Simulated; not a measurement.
Th74+, configuration [Ne] 3s1.5 3p4 4f0.5 (fractional occupations, a model configuration). Method: scalar-relativistic Kohn-Sham, LDA (Slater exchange, Perdew-Wang correlation), spin-polarised, spherical densities, point nucleus; open shells are filled with parallel spins first (spin-orbit coupling, left out, can overturn this in heavy ions); computed with a radial shooting solver on a logarithmic mesh with Libxc functionals.

Radial electron density D(r) = 4 pi r^2 rho(r):

```
   r/bohr * D(r) (the largest magnitude, 155, reaches the edge; | marks zero)
0.0008769 |     *
 0.001106 |       *
 0.001384 |          *
 0.001745 |             *
 0.002183 |                 *
 0.002753 |                      *
 0.003472 |                            *
 0.004343 |                                 *
 0.005477 |                                       *
 0.006853 |                                           *
 0.008642 |                                            *
  0.01081 |                                           *
  0.01363 |                                         *
   0.0172 |                                      *
  0.02151 |                                       *
  0.02713 |                                            *
  0.03394 |                                                   *
   0.0428 |                                                      *
  0.05355 |                                               *
  0.06753 |                                *
  0.08517 |                    *
   0.1066 |                  *
   0.1344 |                  *
   0.1681 |             *
    0.212 |      *
   0.2652 | *
   0.3345 *
   0.4218 *
   0.5278 *
   0.6656 *
```

D(r) has 3 maxima, at r = 0.00885, 0.0411, 0.126 bohr, and minima at 0.0186, 0.103 bohr, inside which lie 1.90, 10.63 electrons.

Cost: the calculation behind this took 0.17 s of wall time on one thread (processor not recorded).
